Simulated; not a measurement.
Cf XV, 84 electrons, occupied as [Hg] 5f4 (not the ground configuration).

All-electron calculation, scalar-relativistic Kohn-Sham, BLYP, spin-polarised, spherical densities, finite nucleus; open shells are filled with parallel spins first (spin-orbit coupling, left out, can overturn this in heavy ions); Fermi nuclear charge, rms radius 5.84 fm (estimated from 0.836 A^(1/3) + 0.57 fm). Program: a radial shooting solver on a logarithmic mesh with Libxc functionals.

Energy parts (eV):
| part | energy |
|---|---|
| total | -894153.20 |
| kinetic | 1081192.81 |
| electron-nucleus | -2268973.65 |
| Hartree | 307816.45 |
| exchange-correlation | -14188.81 |

Orbitals (lengths in bohr, moments of r in powers of bohr):
| orbital | occ. | eigenvalue (eV) | <r> |
|---|---|---|---|
| 1s up | 1 | -135755.3 | 0.01240 |
| 1s down | 1 | -135755.3 | 0.01240 |
| 2s up | 1 | -26228.07 | 0.05199 |
| 2s down | 1 | -26228.05 | 0.05199 |
| 2p up | 3 | -21328.54 | 0.04935 |
| 2p down | 3 | -21328.52 | 0.04935 |
| 3s up | 1 | -6946.255 | 0.1343 |
| 3s down | 1 | -6945.454 | 0.1343 |
| 3p up | 3 | -5605.695 | 0.1400 |
| 3p down | 3 | -5604.847 | 0.1400 |
| 3d up | 5 | -4551.622 | 0.1278 |
| 3d down | 5 | -4550.954 | 0.1278 |
| 4s up | 1 | -2020.418 | 0.2888 |
| 4s down | 1 | -2019.919 | 0.2888 |
| 4p up | 3 | -1583.109 | 0.3137 |
| 4p down | 3 | -1582.690 | 0.3137 |
| 4d up | 5 | -1181.716 | 0.3243 |
| 4d down | 5 | -1181.242 | 0.3242 |
| 4f up | 7 | -771.1812 | 0.3148 |
| 4f down | 7 | -770.4194 | 0.3147 |
| 5s up | 1 | -652.8612 | 0.5856 |
| 5s down | 1 | -650.3851 | 0.5845 |
| 5p up | 3 | -511.6380 | 0.6579 |
| 5p down | 3 | -508.5333 | 0.6566 |
| 5d up | 5 | -372.1945 | 0.7450 |
| 5d down | 5 | -368.6472 | 0.7436 |
| 5f up | 4 | -237.7246 | 0.9008 |
| 5f down | 0 | -234.0028 | 0.9021 |
| 6s up | 1 | -276.5590 | 1.136 |
| 6s down | 1 | -273.2824 | 1.140 |

The highest occupied level is 5f up at -237.72 eV. The electron density at the nucleus is 1.15e+07 e/bohr^3 (large components only). The density falls to 0.001 e/bohr^3 at r = 2.23 bohr. The spin density at the nucleus is -40.31 e/bohr^3 (1s 0.35, 2s -3.78, 3s -25.64, 4s 23.37, 5s -85.68, 6s 51.07). Spin moment in Bohr magnetons: 4. Summed over all electrons, <r^2> = 20.56 bohr^2, which gives a Langevin (diamagnetic) susceptibility term of -16.3 x 10^-6 cm^3/mol.

Time and hardware: the calculation behind this took 0.23 s of wall time on one thread (processor not recorded).
